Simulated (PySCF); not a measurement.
Ga2(mu-OMe)2(F)4 (C2H6F4Ga2O2), SMILES C[O][Ga]([F])[F].C[O][Ga]([F])[F] (of the two monomers; the molecule is their bridged dimer), neutral, multiplicity 1. Atoms are numbered in the order given.

```xyz
16

Ga     0.0000     0.0000     1.4465
Ga     0.0000     0.0000    -1.4465
O     -0.5772    -1.1154     0.0000
C     -0.5813    -2.5525     0.0000
H     -0.0566    -2.9198     0.8938
H     -1.6198    -2.9148     0.0000
H     -0.0566    -2.9198    -0.8938
F      1.2396    -0.8562     2.3372
F     -1.2396     0.8562     2.3372
O      0.5772     1.1154     0.0000
C      0.5813     2.5525     0.0000
H      0.0566     2.9198    -0.8938
H      0.0566     2.9198     0.8938
H      1.6198     2.9148     0.0000
F      1.2396    -0.8562    -2.3372
F     -1.2396     0.8562    -2.3372
```
Charge 0, spin multiplicity 1.

Geometry: B3LYP-D3(BJ)/def2-SVP. The isomer is the one that the SMILES or the coordinates give; other isomers of the formula were not compared. One conformer was computed; it need not be the lowest.

These are PBE0/def2-SVP (PySCF) values and carry that method's errors.

ESP charges are fitted to the potential on shells at 1.4 to 2.0 van der Waals radii. Atomic charges (e):

| atom | Mulliken | meta-Löwdin | Löwdin | ESP fit | IAO |
|---|---|---|---|---|---|
| Ga1 | 1.08 | (withheld) | 0.32 | 1.16 | 1.32 |
| Ga2 | 1.08 | (withheld) | 0.32 | 1.16 | 1.32 |
| O3 | -0.64 | (withheld) | -0.14 | -0.49 | -0.57 |
| C4 | 0.13 | -0.07 | 0.11 | -0.25 | -0.19 |
| H5 | 0.08 | (withheld) | 0.04 | 0.15 | 0.16 |
| H6 | 0.07 | (withheld) | 0.03 | 0.16 | 0.15 |
| H7 | 0.08 | (withheld) | 0.04 | 0.15 | 0.16 |
| F8 | -0.40 | -0.46 | -0.20 | -0.44 | -0.52 |
| F9 | -0.40 | -0.46 | -0.20 | -0.44 | -0.52 |
| O10 | -0.64 | (withheld) | -0.14 | -0.49 | -0.57 |
| C11 | 0.13 | -0.07 | 0.11 | -0.25 | -0.19 |
| H12 | 0.08 | (withheld) | 0.04 | 0.15 | 0.16 |
| H13 | 0.08 | (withheld) | 0.04 | 0.15 | 0.16 |
| H14 | 0.07 | (withheld) | 0.03 | 0.16 | 0.15 |
| F15 | -0.40 | -0.46 | -0.20 | -0.44 | -0.52 |
| F16 | -0.40 | -0.46 | -0.20 | -0.44 | -0.52 |

### Question
What belongs in the gaps? (Estimate from the structure and the level; the computed values follow.)

### Answer

- Ga1, meta-Löwdin: 1.15
- Ga2, meta-Löwdin: 1.15
- O3, meta-Löwdin: -0.52
- H5, meta-Löwdin: 0.12
- H6, meta-Löwdin: 0.12
- H7, meta-Löwdin: 0.12
- O10, meta-Löwdin: -0.52
- H12, meta-Löwdin: 0.12
- H13, meta-Löwdin: 0.12
- H14, meta-Löwdin: 0.12
